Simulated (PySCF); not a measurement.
**Working out the ionisation energy of Bk**

Bk [Rn] 5f9 7s2 (high-spin determinant) → Bk⁺ [Rn] 5f9 7s1 (high-spin determinant). All numbers are calculated (PySCF 2.14, scalar relativity by spin-free X2C-1e, in cc-pVDZ-X2C (9s8p6d4f1g, 100 functions)). Frozen: [Xe] 4f14 5d10. Energies in hartree (1 hartree = 27.21139 eV):

| part | Bk (lower) | Bk⁺ (upper) |
| --- | --- | --- |
| UHF | -32069.110196 | -32068.926744 |
| CCSD correlation | -0.594525 | -0.560902 |
| (T) | -0.022467 | -0.018513 |

**Question.** What does Hartree-Fock give?

**Answer.** (-32068.926744) − (-32069.110196) = 0.183452 hartree = 4.992 eV.

**Question.** What do CCSD and CCSD(T) give?

**Answer.** The CCSD correlation energies differ by 0.033623 hartree = 0.915 eV and the triples by 0.003954 hartree = 0.108 eV, so CCSD gives 5.907 eV and CCSD(T) 6.015 eV.

A first-order spin-orbit estimate adds 0.000 eV to CCSD(T) (valence), giving 6.015 eV against 6.198 eV (measured; NIST Atomic Spectra Database, ionization energies).

One determinant can mix LS terms or lose the atom's symmetry, so its energy needn't be that of a pure term.

A double-zeta basis recovers only part of the correlation energy.

What remains against the reference includes basis incompleteness, the frozen core and higher excitations.
